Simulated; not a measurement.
Values are calculated unless marked as measured or tabulated.
All-electron atom: the silicon ion Si3+ in [He] 2s2 2p5 3s2 (not the ground configuration).

Code: a radial shooting solver on a logarithmic mesh with Libxc functionals. Model: Dirac Kohn-Sham, BLYP, spin-unpolarised, spherical densities, finite nucleus; open shells fill j = l - 1/2 first; Fermi nuclear charge, rms radius 3.1224 fm.

Energy parts (eV):
part                      energy
total                  -7733.592
kinetic                 7759.247
electron-nucleus      -17903.547
Hartree                 2930.485
exchange-correlation    -519.778

Orbitals (lengths in bohr, moments of r in powers of bohr):
orbital  occ.  eigenvalue (eV)    <r^2>  small-component weight
1s1/2       2        -1854.998  0.01665                2.46e-03
2s1/2       2        -195.0405   0.3626                3.70e-04
2p1/2       2        -153.0230   0.3260                3.51e-04
2p3/2       3        -152.3137   0.3284                3.50e-04
3s1/2       2         -43.9068    3.426                7.25e-05
3p1/2       0         -34.7156    4.112                6.17e-05
3p3/2       0         -34.6359    4.130                6.15e-05

The highest occupied level is 3s1/2 at -43.907 eV. Summed over all electrons, <r^2> = 9.248 bohr^2, which gives a Langevin (diamagnetic) susceptibility term of -7.32 x 10^-6 cm^3/mol. The density falls to 0.001 e/bohr^3 at r = 3.15 bohr.

Time and hardware: the calculation behind this took 0.06 s on one thread (processor not recorded).
